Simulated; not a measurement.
Reactions of `F[CH2][AlH][GaH2]`.

Computed with an electronic-structure code on PBE0-D4/def2-TZVP structures; ΔE is electronic, products minus reactants. CBS: MP2 limit from def2 TZ/QZ plus the TZ coupled-cluster correction, frozen cores. This one scheme is used for every species. Functionals use def2-TZVPP. Elements past krypton have def2 core potentials. For Ga, Ge, I outer-core shells are correlated without core-valence functions, which leaves a few kJ/mol of doubt a bond. Scalar relativity is left out up to krypton. Each species was taken in one conformer, which may not be the lowest. Close contacts that the SMILES don't draw, and that count in the energies: Ga···O 2.19 Å in `C[C](=O)[AlH][GaH2]`; Ga···O 2.10 Å in `[OH][GeH2][S][GaH2]`.

```json
{"reaction": "`F[CH2][AlH][GaH2]` + CH₃OH → `C[O][AlH][CH2]F` + `[GaH3]`", "ωB97X-V (kcal/mol)": "-27.7", "PBE0-D4 (kcal/mol)": "-23.8"}
{"reaction": "`F[CH2][AlH][GaH2]` + `[SiH3]O[SiH2]S` → `S[SiH2][GaH2]` + `F[CH2][AlH][O][SiH3]`", "ωB97X-V (kcal/mol)": "-8.7", "PBE0-D4 (kcal/mol)": "-9.0"}
{"reaction": "`F[CH2][AlH][GaH2]` + H₂S → `[SH][GaH2]` + `F[CH2][AlH2]`", "ωB97X-V (kcal/mol)": "-18.4", "PBE0-D4 (kcal/mol)": "-17.0"}
{"reaction": "`F[CH2][AlH][GaH2]` + H₂ → `F[CH2][AlH2]` + `[GaH3]`", "ωB97X-V (kcal/mol)": "1.3", "PBE0-D4 (kcal/mol)": "4.1"}
{"reaction": "`F[CH2][AlH][GaH2]` + acetaldehyde → `C[C](=O)[AlH][GaH2]` + fluoromethane", "ωB97X-V (kcal/mol)": "-6.1", "PBE0-D4 (kcal/mol)": "-6.2"}
{"reaction": "`F[CH2][AlH][GaH2]` + `[OH][GeH2][SH]` → `[OH][GeH2][S][GaH2]` + `F[CH2][AlH2]`", "ωB97X-V (kcal/mol)": "-26.0", "PBE0-D4 (kcal/mol)": "-24.1"}
{"reaction": "`F[CH2][AlH][GaH2]` + silanol → `F[CH2][AlH][O][SiH3]` + `[GaH3]`", "ωB97X-V (kcal/mol)": "-33.5", "PBE0-D4 (kcal/mol)": "-29.6"}
{"reaction": "`F[CH2][AlH][GaH2]` + SiH₄ → `[SiH3][CH2][AlH][GaH2]` + H–F", "ωB97X-V (kcal/mol)": "-26.5", "PBE0-D4 (kcal/mol)": "-30.9"}
{"reaction": "`F[CH2][AlH][GaH2]` + `C[SiH](O)I` → `C[SiH](O)[GaH2]` + `F[CH2][AlH][I]`", "ωB97X-V (kcal/mol)": "-7.8", "PBE0-D4 (kcal/mol)": "-7.4"}
{"reaction": "`F[CH2][AlH][GaH2]` + `[SiH3]N[SiH3]` → `[SiH3][N]([SiH3])[GaH2]` + `F[CH2][AlH2]`", "ωB97X-V (kcal/mol)": "-8.6", "PBE0-D4 (kcal/mol)": "-6.3"}
```

Give the CCSD(T)/CBS values in the same order. (Best estimate.)

The calculation gave: -26.3, -8.9, -18.3, 3.4, -7.3, -26.5, -32.5, -31.9, -7.8, -9.9 kcal/mol.

Largest T1 diagnostic: 0.016, for `C[C](=O)[AlH][GaH2]`.

Wall-clock times of runs on species here (2 to 12 atoms): PBE0-D4/def2-TZVPP single point (25 runs), 0.05 to 6.5 s each on 2 to 4 threads; wB97X-V/def2-TZVPP single point (25 runs), 0.15 to 18 s each on 2 to 4 threads; PBE0-D4/def2-TZVP relaxation (25 runs), 0.15 s to 2.1 min each on 2 to 4 threads; CCSD(T)/def2-TZVPP single point (25 runs), 0.1 s to 12 min each on 2 to 4 threads, plus one NVIDIA H100 GPU for one of the runs; PBE0-D4/def2-TZVP vibrational analysis (22 runs), 0.15 s to 4.6 min each on 2 to 4 threads. They ran on various AMD EPYC, Arm Neoverse and Intel Xeon processors (where recorded). Some hosts and some GPUs were shared, so the times are rough. The program was a development build.
